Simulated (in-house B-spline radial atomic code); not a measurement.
# Hs10+: [Rn] 5f12

Level of theory: Dirac-Kohn-Sham BHandHLYP, spherical fractional occupations, Fermi nucleus of rms radius 5.96664 fm; calculated with a radial B-spline atomic code at the basis-set limit.

Z_r = [3n² - l(l+1)]/(2<r>); Z_e = n√(-2ε); the last column is Slater's effective charge. Values are occupation-weighted means over j. An effective charge above Z reflects the relativistic contraction of the inner shells.

| shell | electrons | ε (eV) | <r> (bohr) | Z_r | Z_e | Slater |
| --- | --- | --- | --- | --- | --- | --- |
| 1s | 2 | -174150 | 0.01052 | 142.59 | 113.13 | 107.70 |
| 2s | 2 | -35001 | 0.04318 | 138.94 | 101.44 | 103.85 |
| 2p | 6 | -28116 | 0.04234 | 118.10 | 90.92 | 103.85 |
| 3s | 2 | -9447.2 | 0.1138 | 118.58 | 79.05 | 96.75 |
| 3p | 6 | -7556.4 | 0.1207 | 103.58 | 70.70 | 96.75 |
| 3d | 10 | -5887.1 | 0.1133 | 92.67 | 62.40 | 86.85 |
| 4s | 2 | -2780 | 0.2446 | 98.12 | 57.18 | 80.25 |
| 4p | 6 | -2152.3 | 0.268 | 85.83 | 50.31 | 80.25 |
| 4d | 10 | -1537.2 | 0.2805 | 74.87 | 42.52 | 68.85 |
| 4f | 14 | -1014.3 | 0.268 | 67.16 | 34.54 | 57.45 |
| 5s | 2 | -819.45 | 0.4887 | 76.73 | 38.80 | 50.35 |
| 5p | 6 | -607.96 | 0.5528 | 66.02 | 33.42 | 50.35 |
| 5d | 10 | -389.68 | 0.6332 | 54.48 | 26.76 | 36.85 |
| 6s | 2 | -261.28 | 0.9919 | 54.44 | 26.29 | 20.05 |
| 5f | 12 | -201.64 | 0.7637 | 41.25 | 19.25 | 26.15 |
| 6p | 6 | -197.9 | 1.166 | 45.45 | 22.88 | 20.05 |

The least bound orbital is 6p3/2 at -185 eV, and it is also the most diffuse (<r> = 1.224 bohr). The part-filled 5f shell lies below the filled 6p shell in orbital energy.

Spin-orbit splittings of the orbital energies (j = l + 1/2 above j = l - 1/2 when positive): 2p 8836 eV, 3p 2126 eV, 3d 378.8 eV, 4p 599.9 eV, 4d 100.9 eV, 4f 29.04 eV, 5p 166.7 eV, 5d 24.64 eV, 5f 4.923 eV, 6p 38.62 eV.

For the 1s electron the small component carries 18.8 % of the norm, the zero-frequency Breit interaction raises the level by 915.4 eV, self-energy by 703.1 eV, and vacuum polarisation lowers it by 229.8 eV.

The density falls to 0.001 bohr⁻³ at 2.483 bohr; Σ<r²> = 29.526 bohr² gives, by the non-relativistic formula and without the paramagnetism of open shells, a Langevin diamagnetic susceptibility of -23.38×10⁻⁶ cm³/mol.

Caution: exact exchange at fractional occupations of open shells leaves self-interaction of up to several eV.

The run behind this took 2.4 s on one thread (processor not recorded).
